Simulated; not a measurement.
The same path of CH₃AlFN (7 atoms, charge 0, multiplicity 1) was run twice with different band settings. The coordinate that changes most is the dihedral N1–C2–Al3–F4.

Level of theory: RKS PBE0/def2-SVP.

Relaxed end points:

```xyz
7
Properties=species:S:1:pos:R:3
N -0.897 1.451 0.296
C 0.094 0.704 0.604
Al 0.501 -0.997 -0.317
F -0.598 -1.329 -1.529
H -1.434 1.042 -0.481
H 0.721 1.081 1.438
H 1.675 -2.019 -0.057
```

```xyz
7
Properties=species:S:1:pos:R:3
N -0.897 1.462 0.278
C 0.077 0.698 0.603
Al 0.435 -0.986 -0.359
F 1.693 -1.992 0.061
H -1.425 1.073 -0.517
H 0.690 1.056 1.453
H -0.512 -1.380 -1.564
```

Common settings: movable images 5; spring 5.0 eV/Å²; start path through a guess of the saddle point; force threshold 0.05 eV/Å; iteration limit 60; end points relaxed.

| run | climbing image | optimiser |
| --- | --- | --- |
| 1 | yes | quadratic models (default) |
| 2 | from the first iteration | fire |

Q: What does each run give, and how far can it be trusted?

A: Run 1: converged after 10 iterations, highest image 0.143 eV above the first end. A vibrational analysis at the climbing image gives one clearly imaginary mode, 104i cm⁻¹: a first-order saddle point.
Run 2: converged after 48 iterations, highest image 0.144 eV above the first end. Another band between the same ends (5 images) ends at a top of the same energy, where a vibrational analysis finds 1 clearly imaginary mode.

Wall-clock times: PBE0/def2-SVP relaxation (2 runs, 7 atoms), 23 to 31 s each; PBE0/def2-SVP vibrational analysis, 53 s; PBE0/def2-SVP path search (2 runs, 7 atoms), 1.8 to 6.8 min each. They ran on one thread of Intel Xeon Platinum 8375C (Ice Lake). Each time covers all that its run computed. The hosts were shared, and the program was a development build.
